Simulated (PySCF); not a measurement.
The multiplicity was assumed; other spin states weren't computed. The geometry has D9h symmetry (within 0.05 Å) and had no frequency check at the DFT level, so a distortion to lower symmetry isn't ruled out.

B3LYP has the VWN-RPA correlation part, as in Gaussian. Delta-SCF ions had no search for a lower state. Excitations are Tamm–Dancoff values on a coarser integration grid. The basis has no diffuse functions, so Rydberg states are missing or too high.

Cartesian coordinates (Å):
```xyz
18

B      3.6342    -0.0049    -0.0042
N      3.6166     1.3107    -0.0051
B      2.7875     2.3323    -0.0048
N      1.9282     3.3286    -0.0043
B      0.6364     3.5780    -0.0034
N     -0.6623     3.7887    -0.0024
B     -1.8123     3.1496    -0.0003
N     -2.9427     2.4763     0.0019
B     -3.4130     1.2475     0.0031
N     -3.8464     0.0053     0.0044
B     -3.4169    -1.2384     0.0050
N     -2.9503    -2.4685     0.0056
B     -1.8218    -3.1449     0.0044
N     -0.6735    -3.7873     0.0033
B      0.6257    -3.5797     0.0016
N      1.9181    -3.3335    -0.0001
B      2.7802    -2.3396    -0.0016
N      3.6122    -1.3204    -0.0032
```
Charge 0, spin multiplicity 1.

Q: What total energy, dipole moment, vertical ionisation energy (Delta-SCF), brightest of the four lowest singlets (TDA), LUMO, HOMO–LUMO gap, S1 excitation (TDA) and HOMO does B3LYP-D3(BJ)/def2-SVP // PBE0-D3(BJ)/def2-SVP (PySCF) give?

A: 
The total energy comes out as -716.5575 Ha and the dipole moment is 0.00 D. The vertical ionisation energy (Delta-SCF) comes out as 9.08 eV. The brightest of the four lowest singlets (TDA) is 5.70 eV. The LUMO is -1.32 eV, the HOMO–LUMO gap is 6.24 eV and the S1 excitation (TDA) is 5.20 eV. The HOMO is -7.57 eV.
